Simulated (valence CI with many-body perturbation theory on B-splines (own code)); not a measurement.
**Level structure of At80+**

Computed by configuration interaction combined with many-body perturbation theory (CI+MBPT): three valence electrons over a frozen Dirac-Fock core [He], radial functions for each j: 11 s, 11 p, 10 d, 8 f, 5 g, 2 h, with the one-electron correlation potential Σ1, the two-electron term Σ2, the three-electron term Σ3, Breit, model QED; selected CI, second order for the rest, scaled by the run's own slope (own B-spline code, finite nucleus).

No measured spectrum was set against this ion. As an estimate, large intervals hold to a few tenths of a per cent, small ones and those within an open d or f shell to about a per cent.

Levels 1 to 45 of 208, with energies above the lowest level, (2s^2 2p1/2) J=1/2. "Leading %" is the weight of the configuration and term that name the level; weights of strongly mixed levels are sums over their largest components and can fall short, so below about 35 % the name and the second component can differ from the true leading terms, or belong to a minority configuration. In the jj column 3d3/2^4 stands for four electrons in 3d with j = 3/2. Lifetimes count E1, E2, E3, M1 and M2 decay at the calculated energies, and are blank where another channel may lead or the interval is too uncertain; long ones can be off by a factor of two.

```csv
No.,Configuration,Term,J,E (Ry),Leading %,Lifetime,g,Second component,Leading jj
1,2s²2p,²P°,1/2,0.0,100,,0.596,,2s^2 2p1/2 (100 %)
2,2s2p²,⁴P,1/2,25.7,48,26.3 ps,1.980,32 % 2s2p² ²S,2s 2p1/2^2 (100 %)
3,2s²2p,²P°,3/2,205.0,99,3.42 ps,1.285,,2s^2 2p3/2 (99 %)
4,2s2p²,⁴P,3/2,223.2,89,1.72 ps,1.600,8 % 2s2p² ²D,2s 2p1/2 2p3/2 (100 %)
5,2s2p²,²D,5/2,226.4,65,74.2 ps,1.285,35 % 2s2p² ⁴P,2s 2p1/2 2p3/2 (100 %)
6,2s2p²,²P,1/2,233.1,68,19.2 fs,1.275,32 % 2s2p² ⁴P,2s 2p1/2 2p3/2 (100 %)
7,2s2p²,²D,3/2,233.1,60,20.5 fs,0.964,39 % 2s2p² ²P,2s 2p1/2 2p3/2 (100 %)
8,2p³,²P°,3/2,259.5,49,27.2 fs,1.293,27 % 2p³ ²D°,2p1/2^2 2p3/2 (99 %)
9,2s2p²,⁴P,5/2,429.5,65,86.0 fs,1.407,35 % 2s2p² ²D,2s 2p3/2^2 (100 %)
10,2s2p²,²S,1/2,439.3,68,24.7 fs,1.912,20 % 2s2p² ⁴P,2s 2p3/2^2 (100 %)
11,2s2p²,²P,3/2,439.3,58,13.0 fs,1.155,32 % 2s2p² ²D,2s 2p3/2^2 (100 %)
12,2p³,⁴S°,3/2,459.9,56,13.3 fs,1.422,44 % 2p³ ²D°,2p1/2 2p3/2^2 (100 %)
13,2p³,²D°,5/2,461.6,100,13.9 fs,1.147,,2p1/2 2p3/2^2 (100 %)
14,2p³,²P°,1/2,466.8,100,12.7 fs,0.596,,2p1/2 2p3/2^2 (100 %)
15,2p³,²P°,3/2,668.7,51,8.91 fs,1.277,28 % 2p³ ²D°,2p3/2^3 (100 %)
16,2s²3s,²S,1/2,1088.5,98,1.66 fs,1.973,,2s^2 3s (98 %)
17,2s²3p,²P°,1/2,1096.8,97,44.1 fs,0.647,,2s^2 3p1/2 (97 %)
18,2s2p3s,⁴P°,1/2,1105.7,85,1.85 fs,2.344,13 % 2s2p3s ²P°,2s 2p1/2 3s (99 %)
19,2s2p3s,⁴P°,3/2,1108.1,58,1.67 fs,1.508,42 % 2s2p3s ²P°,2s 2p1/2 3s (100 %)
20,2s2p3s,²P°,1/2,1111.0,95,2.05 fs,0.662,,2s 2p1/2 3s (99 %)
21,2s2p3p,⁴D,1/2,1112.7,72,2.57 fs,0.247,22 % 2s2p3p ²P,2s 2p1/2 3p1/2 (100 %)
22,2s2p3p,⁴D,3/2,1115.0,38,1.04 fs,1.064,35 % 2s2p3p ²D,2s 2p1/2 3p1/2 (100 %)
23,2s2p3p,⁴P,1/2,1119.4,44,1.88 fs,1.881,31 % 2s2p3p ²S,2s 2p1/2 3p1/2 (99 %)
24,2p²3s,⁴P,1/2,1136.0,45,2.09 fs,1.975,32 % 2p²3s ²S,2p1/2^2 3s (98 %)
25,2p²3p,²P°,1/2,1142.4,47,649 as,0.636,37 % 2p²3p ⁴D°,2p1/2^2 3p1/2 (98 %)
26,2s²3p,²P°,3/2,1157.3,98,35.5 fs,1.313,,2s^2 3p3/2 (98 %)
27,2s²3d,²D,3/2,1162.3,98,300 as,0.779,,2s^2 3d3/2 (98 %)
28,2s2p3p,⁴P,3/2,1174.4,31,3.42 fs,1.379,26 % 2s2p3p ⁴D,2s 2p1/2 3p3/2 (100 %)
29,2s2p3p,⁴D,5/2,1176.5,29,1.24 fs,1.265,28 % 2s²3d ²D,2s 2p1/2 3p3/2 (72 %)
30,2s2p3p,²D,3/2,1177.4,42,1.55 fs,1.234,25 % 2s2p3p ²P,2s 2p1/2 3p3/2 (100 %)
31,2s2p3p,²P,1/2,1177.7,45,962 as,1.336,21 % 2s2p3p ²S,2s 2p1/2 3p3/2 (100 %)
32,2s²3d,²D,5/2,1178.3,71,480 as,1.214,12 % 2s2p3p ⁴D,2s^2 3d5/2 (71 %)
33,2s2p3d,⁴F°,3/2,1178.4,68,1.15 fs,0.575,14 % 2s2p3d ²D°,2s 2p1/2 3d3/2 (100 %)
34,2s2p3d,⁴F°,5/2,1181.0,38,1.92 fs,0.984,36 % 2s2p3d ²F°,2s 2p1/2 3d3/2 (100 %)
35,2s2p3d,²P°,3/2,1182.5,30,257 as,1.125,24 % 2s2p3d ²D°,2s 2p1/2 3d3/2 (100 %)
36,2s2p3d,⁴D°,1/2,1182.8,52,248 as,0.444,42 % 2s2p3d ²P°,2s 2p1/2 3d3/2 (100 %)
37,2s2p3d,⁴P°,5/2,1194.6,32,350 as,1.290,30 % 2s2p3d ⁴D°,2s 2p1/2 3d5/2 (100 %)
38,2s2p3d,²F°,7/2,1197.1,42,356 as,1.208,35 % 2s2p3d ⁴F°,2s 2p1/2 3d5/2 (100 %)
39,2s2p3d,²F°,5/2,1198.1,44,355 as,1.075,27 % 2s2p3d ²D°,2s 2p1/2 3d5/2 (100 %)
40,2s2p3d,²P°,3/2,1198.1,38,367 as,1.134,29 % 2s2p3d ²D°,2s 2p1/2 3d5/2 (95 %)
41,2p²3p,²P°,3/2,1204.4,34,1.28 fs,1.307,18 % 2p²3p ⁴D°,2p1/2^2 3p3/2 (94 %)
42,2p²3d,²D,3/2,1208.0,43,1.86 fs,0.777,31 % 2p²3d ⁴F,2p1/2^2 3d3/2 (98 %)
43,2p²3d,²D,5/2,1224.4,37,359 as,1.181,18 % 2p²3d ⁴D,2p1/2^2 3d5/2 (98 %)
44,2s2p3s,⁴P°,5/2,1311.4,100,2.49 fs,1.552,,2s 2p3/2 3s (100 %)
45,2s2p3s,²P°,3/2,1313.9,75,1.45 fs,1.373,25 % 2s2p3s ⁴P°,2s 2p3/2 3s (100 %)
```

The ionisation energy to 2s² ¹S0 of the next ion comes out as 26077 eV (NIST: 26090 ± 150 eV (theoretical)). All 208 levels together are meant to be complete up to 1677.1 Ry.

Run time: the run behind this took 77 s (wall time) on one thread of Arm Neoverse V2. The host was shared with other jobs.
